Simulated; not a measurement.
# Which is lower?

The two ends of one reaction step of C2H8OSi, singlet (PBE0-D4/def2-TZVP).

A:

```xyz
12
angstrom
Si -0.8461 0.5677 0.3976
O -1.1116 -1.4591 -0.0539
H -1.7791 -1.7932 0.5552
C 0.8331 0.1776 1.2412
C -0.1969 0.9325 -1.3586
H -0.3012 -1.9649 0.0925
H 1.3486 1.1313 1.4094
H 1.5126 -0.4375 0.6348
H 0.7158 -0.2850 2.2255
H 0.2460 1.9364 -1.3436
H 0.5806 0.2411 -1.7029
H -1.0019 0.9531 -2.0972
```

B:

| atom | x (Å) | y (Å) | z (Å) |
| --- | --- | --- | --- |
| Si1 | -0.4832 | -0.2194 | 0.0996 |
| O2 | -0.5137 | -1.7956 | -0.4060 |
| H3 | -1.7720 | 0.1136 | 0.7801 |
| C4 | 0.9057 | 0.0815 | 1.3096 |
| C5 | -0.2880 | 0.8011 | -1.4405 |
| H6 | -0.6982 | -2.4681 | 0.2498 |
| H7 | 0.9160 | 1.1270 | 1.6310 |
| H8 | 1.8751 | -0.1446 | 0.8579 |
| H9 | 0.7972 | -0.5366 | 2.2049 |
| H10 | -0.2735 | 1.8676 | -1.2012 |
| H11 | 0.6463 | 0.5542 | -1.9512 |
| H12 | -1.1118 | 0.6192 | -2.1340 |

Computed with an electronic-structure code (basis: def2-TZVPP); correlated methods freeze the cores. B3LYP uses VWN-RPA correlation.

**Question.** Which structure is lower at CCSD(T), and by how much? (To be estimated.)

**Answer.** Computed: B, by 66.24 kcal/mol (electronic energy, against the other). By their contacts, A is C₂H₈OSi ([CH3][Si]([CH3])[OH2]) and B is C₂H₈OSi (C[SiH](C)O).

All methods give the same order:

```
      method  E(B) − E(A) (kcal/mol)
       SPW92                  -62.14
      PBE-D4                  -61.73
     BLYP-D4                  -62.40
   r2SCAN-D4                  -68.46
      B97M-V                  -66.91
     PBE0-D4                  -65.41
    B3LYP-D4                  -65.68
  r2SCAN0-D4                  -69.61
    BHLYP-D4                  -69.60
CAM-B3LYP-D4                  -68.07
     wB97X-V                  -68.35
     wB97M-V                  -64.78
      B2PLYP                  -67.62
    PBE-QIDH                  -68.99
  RPA on PBE                  -64.61
          HF                  -73.56
         MP2                  -68.94
        CCSD                  -67.32
     CCSD(T)                  -66.24
```

T1 diagnostic: at most 0.012.

Labels in which every atom is bracketed show which atoms are joined, not bond orders.

For scale, one of the runs: CCSD(T)/def2-TZVPP, 247 basis functions, launched by `dft run in.yaml --threads 4 --pin off --events-out ev --progress --plain --max-ram 9574MiB`. Time: 110 s of wall clock on 4 CPU threads of an Arm Neoverse V1; the host was shared. Peak host memory: 5.1 GiB.
